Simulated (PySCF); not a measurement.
Identify the unknown among the candidates.

All candidates are C4H9ClO2Si2.

* 13C NMR: chemical shifts (computed TMS as zero) by class: 179.1 (1 C), 175.8 (1 C), 114.3 (1 C), 53.1 (1 C) ppm [GIAO PBE0/pcSseg-1]
* Rotational structure: rotational constants A, B, C: 1.059, 0.781, 0.495 GHz [GFN2-xTB]
* Dipole: 2.80 D [PBE0/pcSseg-1]
* 1H NMR: chemical shifts (computed TMS as zero) by class: 7.81 (1 H), 6.31 (1 H), 5.80 (1 H), 4.75 (1 H), 4.43 (1 H), 3.87 (1 H), 3.69 (3 H) ppm [GIAO PBE0/pcSseg-1]
* NMR, other nuclei: isotropic shieldings of nuclei other than C and H, by class: -101 (1 O), 120 (1 O), 378 (1 Si), 463 (1 Si), 795 (1 Cl) ppm [GIAO PBE0/pcSseg-1]

Electronic properties: PySCF, gas phase, density fitting. Levels stand in brackets. Isolated species at its GFN2-xTB geometry (one conformer only). GFN2-xTB frequencies show an imaginary mode (46i cm⁻¹), so this geometry is no minimum at that level. NMR values are class means; diastereotopic atoms form classes of their own.

Question: Which candidate is it?
A. `C#C[Si@@H](OCC)O[SiH2]Cl`
B. `C=C[Si@]1(Cl)OCC[SiH2]O1`
C. `[SiH3]OCOC1=C([SiH2]Cl)C1`
D. `O=C(O)/C=C\[C@H](Cl)[SiH2][SiH3]`
E. `O=CO[C@@H]1[SiH2][SiH2]C[C@H]1Cl`

Answer: D. It is `O=C(O)/C=C\[C@H](Cl)[SiH2][SiH3]`. Numbering: `[O:1]=[C:2]([OH:3])/[CH:4]=[CH:5]\[C@H:6]([Cl:7])[SiH2:8][SiH3:9]`. Its formula, C4H9ClO2Si2, gives 2 degrees of unsaturation: 0 rings and 2 π bonds in the structure found. 4 carbons fall into 4 classes; from least to most shielded: alkene CH carbon [C5] (179.1 ppm), carboxylic acid carbon [C2] (175.8 ppm), alkene CH carbon [C4] (114.3 ppm), sp3 C–Cl carbon [C6] (53.1 ppm). Hydrogen classes from least to most shielded: 1 H on an alkene CH carbon, C5 (7.81 ppm), 1 H on an acid hydroxyl oxygen, O3 (6.31 ppm), 1 H on an alkene CH carbon, C4 (5.80 ppm), 1 H on an sp3 C–Cl carbon, C6 (4.75 ppm), 1 H on an SiH2 silicon, Si8 (4.43 ppm), 1 H on an SiH2 silicon, Si8 (3.87 ppm), 3 H on an SiH3 silicon, Si9 (3.69 ppm). The other shieldings belong to: -101 ppm, acid carbonyl oxygen [O1]; 120 ppm, acid hydroxyl oxygen [O3]; 378 ppm, SiH2 silicon [Si8]; 463 ppm, SiH3 silicon [Si9]; 795 ppm, alkyl chlorine [Cl7]. The optimised geometry has point group C1 and is an asymmetric top.

The others, at the same levels:
- `[SiH3]OCOC1=C([SiH2]Cl)C1` fails: its computed 13C shifts are 167.1 (1 C), 93.4 (1 C), 77.4 (1 C), 17.5 (1 C) ppm, 1H shifts are 5.65 (2 H), 5.44 (2 H), 4.70 (3 H), 1.86 (2 H) ppm and rotational constant A is 1.647 GHz (against 1.059 GHz).
- `O=CO[C@@H]1[SiH2][SiH2]C[C@H]1Cl` fails: its computed 13C shifts are 169.2 (1 C), 77.6 (1 C), 70.7 (1 C), 20.3 (1 C) ppm, 1H shifts are 8.12 (1 H), 4.91 (1 H), 4.47 (1 H), 4.13 (1 H), 3.79 (1 H), 3.72 (1 H), 3.72 (1 H), 1.92 (1 H), 1.17 (1 H) ppm and smallest rotational constant is 0.532 GHz (against 0.495 GHz).
- `C=C[Si@]1(Cl)OCC[SiH2]O1` fails: its computed 13C shifts are 145.7 (1 C), 140.3 (1 C), 64.6 (1 C), 18.5 (1 C) ppm, 1H shifts are 6.43 (1 H), 6.26 (1 H), 6.15 (1 H), 5.41 (1 H), 5.29 (1 H), 4.69 (1 H), 4.57 (1 H), 1.56 (1 H), 0.49 (1 H) ppm and rotational constant A is 1.563 GHz (against 1.059 GHz).
- `C#C[Si@@H](OCC)O[SiH2]Cl` fails: its computed 13C shifts are 99.0 (1 C), 88.4 (1 C), 59.9 (1 C), 20.4 (1 C) ppm, 1H shifts are 5.55 (1 H), 5.41 (1 H), 4.76 (1 H), 4.08 (1 H), 4.05 (1 H), 1.80 (1 H), 1.36 (3 H) ppm and rotational constant A is 1.551 GHz (against 1.059 GHz).

Each candidate is one conformer, not necessarily the lowest. The conformers computed, where there is a choice (atom-mapped SMILES and torsion angles):
- `[O:1]=[C:2]([OH:3])/[CH:4]=[CH:5]\[C@H:6]([Cl:7])[SiH2:8][SiH3:9]`: O1–C2–C4–C5 -10°, C4–C5–C6–Cl7 -169°, C5–C6–Si8–Si9 -142°, H–O3–C2–O1 0°
- `[SiH3:1][O:2][CH2:3][O:4][C:5]1=[C:6]([SiH2:7][Cl:8])[CH2:9]1`: Si1–O2–C3–O4 41°, O2–C3–O4–C5 68°, C3–O4–C5–C6 3°, C5–C6–Si7–Cl8 97°
- `[CH:1]#[C:2][Si@@H:3]([O:4][CH2:5][CH3:6])[O:7][SiH2:8][Cl:9]`: C2–Si3–O4–C5 -55°, Si3–O4–C5–C6 158°, C2–Si3–O7–Si8 -67°, Si3–O7–Si8–Cl9 129°

The conformers of `O=CO[C@@H]1[SiH2][SiH2]C[C@H]1Cl` and `C=C[Si@]1(Cl)OCC[SiH2]O1` aren't listed.

Time and hardware: 5 timed runs behind this (PBE0/pcSseg-1 NMR shielding; inputs of 18 atoms) needed 52 to 98 s of wall time each (median 72 s), on one thread of Arm Neoverse N1 or Arm Neoverse V1. The hosts were shared, so the times are rough.
